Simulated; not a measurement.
Reaction (ligand exchange at the Si–C bond): `O=C1OC1[SiH3]` + `OP[SiH3]` → `OP([SiH3])[SiH3]` + `O=C1CO1`

Calculated with an electronic-structure code (gas phase, PBE0-D4/def2-TZVP geometries, no zero-point term in ΔE). CCSD(T)/CBS is the MP2 limit (def2-TZVPP, def2-QZVPP) plus CCSD(T) − MP2 in def2-TZVPP, frozen cores. Functionals use def2-TZVPP. B3LYP here is the variant with VWN-RPA as its local correlation; programs differ in this. One conformer a species, not always the lowest.

Q: Is it downhill or uphill in electronic energy at CCSD(T)/CBS, and by how much? (An estimate is asked.)

A: The calculation gave: Downhill: ΔE = -0.24 eV.

Q: What do these levels give: PBE-D4, PBE0-D4, ωB97M-V, B2PLYP, PBE, B3LYP, MP2/def2-TZVPP, SCS-MP2/def2-TZVPP, CCSD/def2-TZVPP, CCSD(T)/def2-TZVPP, SCS-MP2/def2-QZVPP, HF/CBS(def2)? (An estimate is asked.)

A: the program gave: PBE-D4 -0.35, PBE0-D4 -0.34, ωB97M-V -0.24, B2PLYP -0.21, PBE -0.31, B3LYP -0.20, MP2/def2-TZVPP -0.23, SCS-MP2/def2-TZVPP -0.20, CCSD/def2-TZVPP -0.21, CCSD(T)/def2-TZVPP -0.23, SCS-MP2/def2-QZVPP -0.20, HF/CBS(def2) -0.14 eV.

Largest T1 diagnostic among the species: 0.017.

In def2-TZVPP, CCSD(T) changes the Hartree–Fock value by −0.08 eV (the triples alone add −0.02 eV) and MP2 changes it by −0.08 eV. The D4 term adds −0.06 eV with B3LYP and −0.03 eV with PBE0; it sums over pairs of atoms, weighted by their polarisabilities, and B3LYP, whose exchange is more repulsive, gets the larger term.

Wall times of runs on species here (6 to 11 atoms): PBE-D4/def2-TZVPP single point (4 runs), 1.1 to 3.5 s each on 2 to 4 threads; B97M-V/def2-TZVPP single point (3 runs), 3.4 to 12 s each on 2 threads; PBE0-D4/def2-TZVP relaxation (4 runs), 11 to 41 s each on 2 to 4 threads; PBE0-D4/def2-TZVP vibrational analysis (3 runs), 37 s to 3 min each on 2 threads. They ran on various Arm Neoverse and Intel Xeon processors. The hosts were shared, and the program was a development build.
